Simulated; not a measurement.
cis-V(py)2Br4 (C₁₀H₁₀Br₄N₂V), relaxed as a doublet with UKS PBE-D4/def2-SVP, starting from the GFN2-xTB geometry. Force threshold 0.03 eV/Å.

The relaxation made no stability test and no search for a lower SCF solution. No other spin state of charge 0 was run. Another isomer (doublet) lies 0.06 eV lower at PBE0-D4/def2-TZVP; other spin states weren't run for this one.

Start:

```xyz
27

Br    3.830    1.866    0.116
Br    1.302    3.780    1.471
Br    1.686    0.504    2.503
Br    0.936    2.375   -1.698
C    -1.263    0.117    1.044
C    -2.617   -0.171    1.042
C    -3.511    0.832    0.703
C    -3.006    2.084    0.392
C    -1.634    2.277    0.416
C     0.569   -0.884   -1.272
C     0.467   -2.194   -1.708
C     1.445   -3.101   -1.330
C     2.489   -2.648   -0.541
C     2.505   -1.319   -0.149
N    -0.777    1.311    0.725
N     1.559   -0.455   -0.497
V     1.522    1.672    0.468
H    -0.548   -0.647    1.324
H    -2.955   -1.160    1.306
H    -4.574    0.642    0.686
H    -3.657    2.901    0.130
H    -1.217    3.246    0.172
H    -0.175   -0.156   -1.569
H    -0.361   -2.488   -2.332
H     1.394   -4.131   -1.646
H     3.281   -3.308   -0.227
H     3.310   -0.945    0.471
```

```csv
step,energy (eV),largest force component (eV/Å),SCF passes
1,-319281.7995,1.230,65
2,-319282.0096,0.442,59
3,-319282.0658,0.155,45
4,-319282.0751,0.101,40
5,-319282.0836,0.060,40
6,-319282.0854,0.057,38
7,-319282.0868,0.029,37
```

Force components are those of the run's own axes.

End:

```xyz
27

Br    3.793    1.784    0.138
Br    1.233    3.748    1.417
Br    1.528    0.376    2.543
Br    0.841    2.231   -1.812
C    -1.357    0.122    1.034
C    -2.740   -0.075    1.122
C    -3.597    0.996    0.833
C    -3.028    2.222    0.463
C    -1.636    2.330    0.381
C     0.573   -0.985   -1.276
C     0.593   -2.288   -1.785
C     1.651   -3.137   -1.434
C     2.647   -2.642   -0.582
C     2.543   -1.332   -0.101
N    -0.810    1.298    0.661
N     1.523   -0.513   -0.440
V     1.432    1.576    0.442
H    -0.650   -0.679    1.294
H    -3.129   -1.058    1.425
H    -4.689    0.878    0.900
H    -3.651    3.099    0.235
H    -1.147    3.271    0.089
H    -0.215   -0.273   -1.561
H    -0.212   -2.619   -2.457
H     1.701   -4.166   -1.822
H     3.505   -3.260   -0.281
H     3.298   -0.905    0.574
```

By distances, no bond broke or formed. The bond that changes most is N15–V17, from 2.34 to 2.27 Å (atoms count from 1).

No frequencies were taken in this run, so the end may be a saddle point.

Run time 29 s (2 threads of AMD EPYC 7R13 on a shared host and a share (18 GiB) of an NVIDIA H100 80GB HBM3), peak host memory 1.1 GiB.
